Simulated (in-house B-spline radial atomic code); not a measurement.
Inner levels of flerovium as electrons are removed. A shift is the extra binding of the orbital against the neutral atom ([Rn] 5f14 6d10 7s2 7p1/2(2)). The density at the nucleus is averaged over the nuclear charge. Computed with a radial B-spline atomic code at the basis-set limit: Dirac-Hartree-Fock, jj configuration that fills j = l - 1/2 first, finite nuclei.

For ions that NIST doesn't list, the configuration is carried over from the isoelectronic series.

A number in brackets counts the electrons of a j subshell.

```tsv
ion	configuration	shift of 1s1/2 (eV)	radius of 1s1/2 (bohr)	Σ<r²> (bohr²)	change of density at nucleus (bohr⁻³)
Fl87+	[Ar] 3d3/2(4) 3d5/2(5)	7203.65	0.0094817	0.22972	-570944
Fl88+	[Ar] 3d3/2(4) 3d5/2(4)	7490.4	0.0094818	0.21558	-557720
Fl89+	[Ar] 3d3/2(4) 3d5/2(3)	7779.59	0.0094818	0.2017	-544324
Fl90+	[Ar] 3d3/2(4) 3d5/2(2)	8071.22	0.0094819	0.18807	-530758
Fl91+	[Ar] 3d3/2(4) 3d5/2(1)	8365.29	0.0094819	0.17469	-517021
Fl92+	[Ar] 3d3/2(4)	8661.8	0.0094819	0.16155	-503116
Fl93+	[Ar] 3d3/2(3)	8983.78	0.009482	0.14977	-486483
Fl94+	[Ar] 3d3/2(2)	9308.63	0.009482	0.1382	-469636
Fl95+	[Ar] 3d3/2(1)	9636.33	0.009482	0.12686	-452572
Fl96+	[Ne] 3s2 3p6	9966.91	0.0094821	0.11573	-435291
Fl97+	[Ne] 3s2 3p1/2(2) 3p3/2(3)	10296.1	0.0094813	0.1007	-415418
Fl98+	[Ne] 3s2 3p1/2(2) 3p3/2(2)	10627.5	0.0094806	0.085854	-395356
Fl99+	[Ne] 3s2 3p1/2(2) 3p3/2(1)	10961.1	0.0094798	0.071197	-375108
Fl100+	[Ne] 3s2 3p1/2(2)	11296.9	0.009479	0.056724	-354673
Fl101+	[Ne] 3s2 3p1/2(1)	11752.8	0.0094766	0.046921	-520352
Fl102+	[Ne] 3s2	12212.3	0.0094741	0.037259	-689234
Fl103+	[Ne] 3s1	12605	0.0094733	0.026149	-1.45251e+06
Fl104+	[He] 2s2 2p6	13000.1	0.0094723	0.015162	-2.2257e+06
Fl105+	[He] 2s2 2p1/2(2) 2p3/2(3)	13760.3	0.0094694	0.012834	-2.18146e+06
Fl106+	[He] 2s2 2p1/2(2) 2p3/2(2)	?	?	?	?
Fl107+	[He] 2s2 2p1/2(2) 2p3/2(1)	15296.6	0.0094633	0.0082956	-2.09172e+06
Fl108+	[He] 2s2 2p1/2(2)	16072.8	0.0094602	0.0060837	-2.04621e+06
Fl109+	[He] 2s2 2p1/2(1)	?	?	?	?
Fl110+	[He] 2s2	18523.7	0.0094382	0.0037725	-3.18881e+06
Fl111+	[He] 2s1	?	?	?	?
Fl112+	1s2	20391.9	0.0094317	0.00026101	-9.01417e+06
Fl113+	1s1	23238.4	0.009381	0.0001291	-2.16191e+07
```

Question: Fill in the row of Fl106+.

Answer: shift of 1s1/2 (eV): 14525.8; radius of 1s1/2 (bohr): 0.0094663; Σ<r²> (bohr²): 0.010545; change of density at nucleus (bohr⁻³): -2.1368e+06.

Question: Fill in the row of Fl109+.

Answer: shift of 1s1/2 (eV): 17291.6; radius of 1s1/2 (bohr): 0.0094493; Σ<r²> (bohr²): 0.0049133; change of density at nucleus (bohr⁻³): -2.60827e+06.

Question: Fill in the row of Fl111+.

Answer: shift of 1s1/2 (eV): 19454.8; radius of 1s1/2 (bohr): 0.0094374; Σ<r²> (bohr²): 0.0020046; change of density at nucleus (bohr⁻³): -6.07992e+06.

Time and hardware: 28 timed runs behind this took 0.05 to 1.9 s of wall time each (median 0.23 s), on one thread (processor not recorded).
